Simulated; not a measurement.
All-electron atom: Mt0.6+ in [Rn] 5f14 6d7 7s1.4 (fractional occupations, a model configuration). All-electron calculation, Dirac Kohn-Sham, PBE, spin-unpolarised, spherical densities, finite nucleus; open shells fill j = l - 1/2 first; Fermi nuclear charge, rms radius 6.02 fm (estimated from 0.836 A^(1/3) + 0.57 fm). Program: a radial shooting solver on a logarithmic mesh with Libxc functionals. Some entries of the table are withheld. Estimate them.

orbital,occ.,eigenvalue (Ry),r(max) (bohr)
1s1/2,2,-13067.04,0.005677
2s1/2,2,-2619.552,0.03651
2p1/2,2,-2549.454,0.02424
2p3/2,4,-1866.215,0.03572
3s1/2,2,-696.1318,0.1047
3p1/2,2,-661.9898,0.09546
3p3/2,4,-497.8694,0.1178
3d3/2,4,-444.1595,0.08923
3d5/2,6,-415.1432,0.09476
4s1/2,2,-195.4632,0.2319
4p1/2,2,-178.8960,0.2262
4p3/2,4,-132.6742,0.2673
4d3/2,4,(1),0.2533
4d5/2,6,(2),0.2641
4f5/2,6,(3),0.2168
4f7/2,8,(4),0.2214
5s1/2,2,(5),0.4640
5p1/2,2,(6),0.4693
5p3/2,4,(7),0.5476
5d3/2,4,-18.31599,0.5690
5d5/2,6,-16.46059,0.5917
6s1/2,2,-8.48638,0.9350
6p1/2,2,-5.99945,(8)
5f5/2,6,(9),0.6492
5f7/2,8,(10),0.6625
6p3/2,4,-3.54922,(11)
7s1/2,1.4,-0.91415,2.259
6d3/2,4,-0.87233,1.485
6d5/2,3,-0.70719,1.584

Answer. 
(1) 4d3/2 eigenvalue (Ry): -106.7806
(2) 4d5/2 eigenvalue (Ry): -99.09714
(3) 4f5/2 eigenvalue (Ry): -65.05505
(4) 4f7/2 eigenvalue (Ry): -62.82151
(5) 5s1/2 eigenvalue (Ry): -49.12134
(6) 5p1/2 eigenvalue (Ry): -41.84436
(7) 5p3/2 eigenvalue (Ry): -28.93884
(8) 6p1/2 r(max) (bohr): 0.9886
(9) 5f5/2 eigenvalue (Ry): -4.14614
(10) 5f7/2 eigenvalue (Ry): -3.78524
(11) 6p3/2 r(max) (bohr): 1.190

The run behind this needed 0.16 s on one thread (processor not recorded).
